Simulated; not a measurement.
Input (SVWN5/def2-TZVPD):

Input:
```yaml
crystal:
  periodic: [false, false, false]
  atoms:
    - {symbol: Si, position_ang: [-1.17133653, -0.17343155, 0.34627255]}
    - {symbol: Cl, position_ang: [1.28157539, 0.16849737, -0.30085775]}
    - {symbol: H, position_ang: [-1.40914827, -1.12243005, -0.78894705]}
    - {symbol: H, position_ang: [-1.56461609, 1.18064801, -0.16134527]}
    - {symbol: H, position_ang: [-2.41430589, -0.49463146, 1.21705835]}
basis:
  gaussian:
    orbitals: def2-TZVPD
hamiltonian:
  xc: {name: SVWN5}
total_charge: -1
magnetization: {spin_polarized: true, initial_magnetization: 1}
output: {forces: true}
```

End of the output:

```
WARN dft: RAYON_NUM_THREADS=1 ignored (pool sized by the plan → 1); use --threads N
Functional definition: SVWN5
integrals: 0.03 GiB planned
708 factors; their error is unknown
mean field: 0.35 GiB planned
mean field evaluation 1: about -20375.5059 eV, gradient 1.9e1 eV
mean field evaluation 2: about -20372.6874 eV, gradient 3.0e1 eV
mean field evaluation 4: about -20377.8904 eV, gradient 5.9e-1 eV
mean field evaluation 8: about -20377.8839 eV, gradient 6.4e-2 eV
mean field evaluation 16: about -20377.8839 eV, gradient 3.1e-5 eV
mean field -20377.88389357 eV, -748.8734204629 hartree, gradient 3.1e-5 eV, S^2 0.751514; 0 other end points of the search recorded, 0 dependent functions left out
the calculation of the forces begins
reference -20377.88393775 eV, -748.8734220866 hartree; 18, 17 occupied and 98, 99 virtual orbitals, 708 factors
Total energy: -20377.88393775 eV, -748.8734220866 hartree
Atom 0 at    -1.171337    -0.173432     0.346273 Å, force     0.404400     0.021493     0.021304 eV/Å
Atom 1 at     1.281575     0.168497    -0.300858 Å, force    -0.329389    -0.053374     0.114268 eV/Å
Atom 2 at    -1.409148    -1.122430    -0.788947 Å, force    -0.018939    -0.106185    -0.147798 eV/Å
Atom 3 at    -1.564616     1.180648    -0.161345 Å, force    -0.037108     0.162966    -0.074453 eV/Å
Atom 4 at    -2.414306    -0.494631     1.217058 Å, force    -0.018965    -0.024901     0.086679 eV/Å
Dipole moment:    -0.000068    -0.002862     0.010484 e Å
```
